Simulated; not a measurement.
Program: an electronic-structure code. Geometries: PBE0-D4/def2-TZVP. ΔE: electronic, gas phase. CBS: MP2 limit from def2 TZ/QZ plus the TZ coupled-cluster correction, frozen cores. This one scheme is used for every species. DFT in def2-TZVPP. B3LYP here is the variant with VWN-RPA as its local correlation; programs differ in this. Each species was taken in one conformer, which may not be the lowest.

Reaction (substitution at a C–B bond): `BC(C)(C)C` + `CC(C)CO` → `CC(C)COC(C)(C)C` + BH₃

| level | ΔE (kJ/mol) |
| --- | --- |
| B3LYP | 53.7 |
| MP2/CBS(def2) | 52.4 |

What does CCSD(T)/CBS give? (An estimate is asked.)

The calculation gave: +48.0 kJ/mol. The listed levels differ from it by 5.7, 4.4 kJ/mol.

Largest T1 diagnostic among the species: 0.010.

The D4 term adds −8.6 kJ/mol with B3LYP and −6.1 kJ/mol with PBE0; it sums over pairs of atoms, weighted by their polarisabilities, and B3LYP, whose exchange is more repulsive, gets the larger term. In def2-TZVPP, CCSD(T) changes the Hartree–Fock value by +5.8 kJ/mol (the triples alone add −0.7 kJ/mol) and MP2 changes it by +10.2 kJ/mol.

CCSD(T)/CBS has its own doubt, a few kJ/mol and more with outer-core shells, so smaller differences from it don't rank the levels.

Wall times of runs on species here: CCSD(T)/def2-TZVPP single point (4 runs), 0.85 s to 18 min each. They ran on 2 to 4 threads of various AMD EPYC, Arm Neoverse and Intel Xeon processors (where recorded), plus one NVIDIA H100 GPU for one of the runs. Some shared hosts and GPUs; development build.
